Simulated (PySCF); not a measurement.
PySCF was given this input:
```python
from pyscf import gto, scf, dft

mol = gto.M(
    atom='''
C    -0.731680   -1.146495    0.581472
N    -0.327490    0.162946    0.124680
C    -1.271750    1.226300    0.360898
C     0.802195    0.365265   -0.457310
O     1.638466   -0.609364   -0.661567
H    -0.932200   -1.114958    1.652420
H     0.046582   -1.878644    0.381684
H    -1.647870   -1.445998    0.072121
H    -0.902759    2.177457   -0.015184
H    -1.462619    1.317661    1.431033
H    -2.217754    0.993372   -0.129839
H     1.044303    1.376954   -0.777019
H     2.464433   -0.361970   -1.105792
''',
    basis='3-21g',
    charge=1,
    spin=0,
    verbose=4,
)

mf = dft.RKS(mol)
mf.xc = 'm062x'
mf.kernel()
```

Problem. Predict the total energy from PySCF with M062X/3-21G.

Solution. -247.3705 Eh

Problem. Estimate the Mulliken (on the basis functions themselves) charges in atom order that M062X/3-21G returns for this input.

Solution. C1 -0.43, N2 -0.67, C3 -0.41, C4 0.56, O5 -0.55, H6 0.29, H7 0.29, H8 0.29, H9 0.26, H10 0.29, H11 0.29, H12 0.31, H13 0.47

Problem. Estimate the HOMO energy that M062X/3-21G returns for this input.

Solution. -14.97 eV

Problem. What is the computed HOMO-LUMO gap (M062X/3-21G)?

Solution. 10.05 eV

Problem. Predict the number of basis functions from M062X/3-21G.

Solution. 61
